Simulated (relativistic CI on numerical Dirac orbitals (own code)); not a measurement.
**One change at a time: Fm55+**

Base calculation: Dirac-Coulomb-Breit CI, separate exchange-only KLI orbitals for each configuration, QED by a radiative potential, unscaled Slater integrals.

Configurations in the expansion (outside the closed core [Ar] 3d10): 4s2.4p6.4d9, 4s2.4p6.4d8.4f, 4s2.4p5.4d10, 4s2.4p5.4d9.4f, 4s.4p6.4d10, 4s.4p6.4d9.4f, 4s2.4p6.4d8.5s, 4s2.4p6.4d7.4f.5s, 4s2.4p6.4d8.5p, 4s2.4p5.4d9.5s, 4s2.4p6.4d8.5f, 4s2.4p6.4d7.5s.5p, 4p6.4d10.4f, 4s2.4p5.4d9.5d, 4s.4p6.4d9.5s, 4s2.4p6.4d8.6p, 4p6.4d10.5p, 4p6.4d9.4f2, 4p6.4d8.4f3, 4p5.4d10.4f2, 4p5.4d9.4f3, 4p6.4d8.4f2.5s, 4p6.4d10.5s, 4p5.4d10.4f.5s, 4p6.4d9.5s2, 4p6.4d8.4f.5s2, 4p5.4d10.5s2, 4p5.4d9.4f.5s2. Double excitations out of closed p, d and f shells are left out; levels of such configurations are missing from the list, as are those of other unlisted configurations, and high levels can miss mixing partners. These lack a partner that the ground configuration has and come out too high: 4s2.4p6.4d8.5p, 4s2.4p5.4d9.5s, 4s2.4p6.4d8.5f, 4s2.4p5.4d9.5d, 4s2.4p6.4d8.6p.

Variants: (1) configuration mixing switched off; (2) QED terms removed. Shifts of the energy above 4s2.4p6.4d9 2D_5/2, in eV, for the lowest level and the first level of each name with at least 55 % of one term (blank where a level changes its place among those of its configuration and J or its character, or is not in the variant):

```
                  Level     Base    Δ(1)    Δ(2)
     4s2.4p6.4d9 2D_5/2    0.000   0.000   0.000
     4s2.4p6.4d9 2D_3/2   84.873  -0.315  -0.177
4s2.4p6.4d8.4f 4I°_15/2  345.629  -1.990  +0.077
4s2.4p6.4d8.4f 4H°_13/2  349.192  -1.924  +0.076
 4s2.4p6.4d8.4f 4F°_3/2  398.866  -2.140  -0.011
4s2.4p6.4d8.4f 4I°_11/2  406.255  -1.982  -0.013
4s2.4p6.4d8.4f 2K°_13/2  409.824  -1.989  -0.014
4s2.4p6.4d8.4f 2I°_11/2  423.109  -1.973  -0.014
4s2.4p6.4d8.4f 4I°_13/2  430.557  -1.976  -0.096
4s2.4p6.4d8.4f 2K°_15/2  434.527  -1.991  -0.096
```

At this charge energies of transitions that change n are usually good to better than 1 %, and those within a shell (Δn = 0) to a few per cent.

Ionisation energy from the two ground configurations alone: base 3479.84 eV. The NIST ASD value (theoretical) is 3480 eV.

LS names give the leading component of a level, which can be under half, so a name can repeat, a term be missing and a line seem to break the LS rules.

Time and hardware: 3 timed runs behind this took 11 to 13 s of wall time each, on one thread of Arm Neoverse N1. The hosts were shared with other jobs, which can slow a run.
